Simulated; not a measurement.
# A barrier at the coupled-cluster level

Start structure (Si₄H₁₁F, singlet), relaxed at PBE0-D4/def2-TZVP:

Si1  (-0.428, 0.535, 0.559)
Si2  (1.409, -0.605, 1.455)
Si3  (-0.188, 0.916, -1.733)
Si4  (-2.381, -0.714, 0.876)
H5  (-0.581, 1.858, 1.231)
H6  (2.501, 0.595, -1.862)
F7  (3.060, -0.076, -1.553)
H8  (2.630, 0.237, 1.412)
H9  (1.101, -0.939, 2.873)
H10  (1.628, -1.865, 0.702)
H11  (-1.279, 1.767, -2.274)
H12  (1.093, 1.640, -2.027)
H13  (-0.150, -0.367, -2.482)
H14  (-2.224, -2.040, 0.222)
H15  (-2.636, -0.921, 2.326)
H16  (-3.553, -0.022, 0.275)
(Å)

The step: Si₄H₁₀ ([SiH3][SiH]([SiH3])[SiH3]) + HF → Si₃H₈ ([SiH3][SiH2][SiH3]) + SiH₃F ([F][SiH3]); bonds formed: Si1–H6, Si2–F7; bonds broken: Si1–Si2, H6–F7. Basis: def2-TZVPP and def2-QZVPP; cores frozen in the correlated methods. Extrapolation: Hartree–Fock as exp(−7.88 √X), correlation as X^−2.97. Energies below are by CCSD(T) at an estimated basis limit (MP2 extrapolated from triple and quadruple zeta, plus CCSD(T) − MP2 in triple zeta).

**Question.** What are the electronic barrier and the energy of the step, from the start structure to the end structure? (An estimate is asked for; the value comes from the calculation.)

**Answer.** By the calculation: Barrier 1.736 eV; step energy -1.144 eV (downhill); reverse barrier, their difference, 2.880 eV. Barrier and step energy count from the start structure, the reverse barrier from the end structure.

The saddle point: One imaginary mode of 1101i cm⁻¹.
```tsv
pair	start (Å)	saddle (Å)	end (Å)
Si1–H6	3.80	1.79	1.49
Si2–F7	3.47	1.95	1.60
Si1–Si2	2.34	2.60	4.07
H6–F7	0.93	1.20	2.96
```

Zero-point energy (harmonic, PBE0-D4): ZPE is 2.581 eV at the start and 2.493 eV at the saddle, so the barrier goes from 1.736 to 1.649 eV.

T1 diagnostic: at most 0.015.

Labels in which every atom is bracketed show which atoms are joined, not bond orders.

For scale, one of the runs: CCSD(T)/def2-TZVPP, 353 basis functions, launched by `dft run in.yaml --threads 4 --pin off --events-out ev --progress --plain --max-ram 63488MiB --backend cuda --devices 0, --max-vram 37GiB`. The run took 6 s on 4 CPU threads of an AMD EPYC 7R13 and a share of one NVIDIA H100 (shared host), with 0.84 GiB of host memory at its peak.
